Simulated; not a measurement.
Gas-phase electronic energies from the program, PBE0-D4/def2-TZVP geometries. CCSD(T)/CBS adds triple-zeta CCSD(T) − MP2 to the extrapolated MP2 energy (def2 sets, frozen cores). This one scheme is used for every species. Functionals use def2-TZVPP. B3LYP here is the variant with VWN-RPA as its local correlation; programs differ in this. One conformer a species, not always the lowest.

Consider the formal exchange of groups at a C–O bond: `C=C(O)SC` + `[AlH3]` → `C=[C]([AlH2])SC` + H₂O.

| level | ΔE (kcal/mol) |
| --- | --- |
| B3LYP-D4 | -16.4 |
| ωB97X-V | -15.0 |
| B2PLYP | -16.6 |
| r2SCAN | -16.2 |
| PBE0 | -15.9 |
| CCSD/def2-TZVPP | -17.5 |
| MP2/def2-QZVPP | -20.5 |
| SCS-MP2/def2-QZVPP | -18.7 |

Q: What does CCSD(T)/CBS give? (Best estimate.)

A: Computed: -19.3 kcal/mol. The listed levels differ from it by 2.9, 4.3, 2.7, 3.1, 3.4, 1.8, -1.2, 0.6 kcal/mol.

Largest T1 diagnostic among the species: 0.012.

The D4 term adds −1.5 kcal/mol with B3LYP and −0.8 kcal/mol with PBE0; it sums over pairs of atoms, weighted by their polarisabilities, and B3LYP, whose exchange is more repulsive, gets the larger term. In def2-TZVPP, CCSD(T) changes the Hartree–Fock value by −4.1 kcal/mol (the triples alone add −0.4 kcal/mol) and MP2 changes it by −5.8 kcal/mol.

CCSD(T)/CBS has its own doubt, a few kJ/mol and more with outer-core shells, so smaller differences from it don't rank the levels.

Wall-clock times of runs on species here (3 to 12 atoms): PBE0-D4/def2-TZVPP single point (4 runs), 0.2 to 3.9 s each; CCSD(T)/def2-TZVPP single point (4 runs), 0.3 s to 2.9 min each. They ran on 2 to 4 threads of Arm Neoverse V1 or Arm Neoverse V2 (where recorded). Some hosts were shared, so the times are rough. The program was a development build.
